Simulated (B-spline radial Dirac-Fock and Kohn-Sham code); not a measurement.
## Cf⁶⁺: non-radiative channels of the 3d3/2 vacancy

System: californium as Cf⁶⁺ in the configuration [Rn] 5f6.

Input of the calculation (task.json; shells as n, l, electrons):

```json
{"items": [{
  "Z": 98,
  "q": 6,
  "cfg": [[1, 0, 2], [2, 0, 2], [2, 1, 6], [3, 0, 2], [3, 1, 6], [3, 2, 10], [4, 0, 2], [4, 1, 6], [4, 2, 10], [4, 3, 14], [5, 0, 2], [5, 1, 6], [5, 2, 10], [5, 3, 6], [6, 0, 2], [6, 1, 6]],
  "A": 251,
  "rrms": 5.8435,
  "do": ["binding", "quiet", "decay"],
  "holes": ["K", "L1", "L2", "L3", "M1", "M2", "M3", "M4", "M5", "N1", "N2", "N3", "N4", "N5", "N6", "N7"]
}]}
```

Launch: `python xray_run.py task.json out`

The computed values come from a B-spline atomic structure program: one-electron (LDA, Dirac) transition rates at Dirac-Fock energies. Kinetic energies are configuration averages from the vacuum level; the two-hole energies are estimated from single-hole states.

```
transition  kinetic energy (eV)  width (meV)  share (%)
   M4-M5O6                120.8          113        2.8
   M4-N1N4               1525.1          115        2.9
   M4-N3N4               2050.6          193        4.9
   M4-N4N4               2351.1          183        4.6
   M4-N4N5               2410.7          354        8.9
   M4-N4N6               2811.3          230        5.8
   M4-N4N7               2823.5          268        6.7
   M4-N5N6               2868.1          278        7.0
   M4-N6N6               3265.4          277        7.0
   M4-N6N7               3280.2          788       19.8
```

The listed channels hold 70 % of the non-radiative rate. Summed by principal shells, of 3.98 eV in all: MNN 77.2 %, MNO 17.3 %, MMO 3.1 %, MOO 1.1 %, MNP 0.8 %, MMP 0.3 %.
